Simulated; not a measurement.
Reactions of CH5AlOSe (`C[O][AlH][SeH]`).

Gas-phase electronic energies from the program, PBE0-D4/def2-TZVP geometries. CCSD(T)/CBS adds triple-zeta CCSD(T) − MP2 to the extrapolated MP2 energy (def2 sets, frozen cores). This one scheme is used for every species. For Se outer-core shells are correlated without core-valence functions, which leaves a few kJ/mol of doubt a bond. Scalar relativity is left out up to krypton. One conformer a species, not always the lowest.

```
                                                           reaction  CCSD/CBS(def2) (eV)  CCSD(T)/CBS(def2) (eV)
                    `C[O][AlH][SeH]` + H₂S → `C[O][AlH][SH]` + H₂Se                 0.09                    0.09
`C[O][AlH][SeH]` + `C[SiH]1CO1` → `C[Si]1([SeH])CO1` + `C[O][AlH2]`                 0.56                    0.54
             `C[O][AlH][SeH]` + `CCl` → `Cl[CH2][AlH][SeH]` + CH₃OH                 1.46                    1.43
                 `C[O][AlH][SeH]` + NH₃ → `[NH2][AlH][SeH]` + CH₃OH                 0.44                    0.44
                   `C[O][AlH][SeH]` + H–F → `[F][AlH][SeH]` + CH₃OH                -0.52                   -0.50
       `C[O][AlH][SeH]` + `CC=C=N` → `CC([SeH])=C=N` + `C[O][AlH2]`                 1.76                    1.72
         `C[O][AlH][SeH]` + `[SiH3]S` → `C[O][AlH][S][SiH3]` + H₂Se                 0.03                    0.02
                      `C[O][AlH][SeH]` + H₂ → `[AlH2][SeH]` + CH₃OH                 1.18                    1.21
                           `C[O][AlH][SeH]` → `[AlH2][SeH]` + `C=O`                 2.52                    2.51
      `C[O][AlH][SeH]` + `N[SiH3]` → `[SiH3][NH][AlH][SeH]` + CH₃OH                 0.30                    0.29
```

Largest T1 diagnostic: 0.015, for `C=O`.

Wall times of runs on species here (2 to 12 atoms): PBE0-D4/def2-TZVP relaxation (23 runs), 0.15 s to 2.5 min each; PBE0-D4/def2-TZVP vibrational analysis (17 runs), 0.15 s to 2.3 min each. They ran on 2 to 4 threads of various AMD EPYC, Arm Neoverse and Intel Xeon processors (where recorded). Some hosts were shared, and the program was a development build.
